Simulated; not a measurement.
Reaction 2 R1 → 3 P1, each structure at its B3LYP-D3(BJ)/def2-SVP stationary point, reached from a drawn start (curvature not checked).
P1: H8O4Si4 (SMILES O1[SiH2]O[SiH2]O[SiH2]O[SiH2]1), charge 0, multiplicity 1.
R1, H12O6Si6 (SMILES O1[SiH2]O[SiH2]O[SiH2]O[SiH2]O[SiH2]O[SiH2]1) (charge 0, multiplicity 1):
```xyz
24

O     -2.26622    -1.17061    -0.92524
Si    -3.20079    -0.26448     0.10055
O     -2.26002     0.41364     1.28169
Si    -0.95447     1.40857     1.50545
O     -0.39504     1.94876     0.04657
Si     0.37537     1.78051    -1.40682
O      1.95776     1.35119    -1.16854
Si     3.05703     0.97037     0.00848
O      2.56704    -0.37747     0.83692
Si     1.60477    -1.71468     0.86052
O      0.27805    -1.43047    -0.09701
Si    -0.89840    -2.07942    -1.07275
H     -3.85238     0.79161    -0.71276
H     -4.19477    -1.13691     0.77093
H      0.11400     0.66110     2.21051
H     -1.39291     2.58609     2.29152
H     -0.29700     0.73904    -2.21872
H      0.34590     3.09488    -2.09126
H      4.35106     0.69470    -0.65970
H      3.16685     2.08065     0.98748
H      1.16851    -1.95778     2.25556
H      2.35269    -2.88041     0.31798
H     -1.17079    -3.47557    -0.63602
H     -0.45613    -2.03323    -2.48552
```

P less R. No zero-point or thermal terms.

Frozen-core correlation throughout.

Codes used: unnamed code (Gaussian orbitals). No computed number here is a measurement.

Total energies in hartree:

| structure | PBE/def2-TZVPP | B3LYP/def2-TZVPP | CCSD(T)/cc-pV(D+d)Z |
|---|---|---|---|
| P1 | -1463.302281 | -1464.337219 | -1461.464971 |
| R1 | -2194.952406 | -2196.502305 | -2192.203185 |

Question: Work out the reaction energy at each level in meV (1 hartree = 27211.38625 meV), and say how far PBE/def2-TZVPP lies from CCSD(T)/cc-pV(D+d)Z.

Answer: 
- PBE/def2-TZVPP: 3 × (-1463.302281) − 2 × (-2194.952406) = -0.002031 hartree = -55.3 meV
- B3LYP/def2-TZVPP: 3 × (-1464.337219) − 2 × (-2196.502305) = -0.007047 hartree = -191.8 meV
- CCSD(T)/cc-pV(D+d)Z: 3 × (-1461.464971) − 2 × (-2192.203185) = 0.011457 hartree = 311.8 meV
PBE/def2-TZVPP less CCSD(T)/cc-pV(D+d)Z: -367.1 meV, and the two differ in sign. CCSD(T)/cc-pV(D+d)Z is the level counted from, the highest shown, and no exact or measured value.

The program is an electronic-structure code.
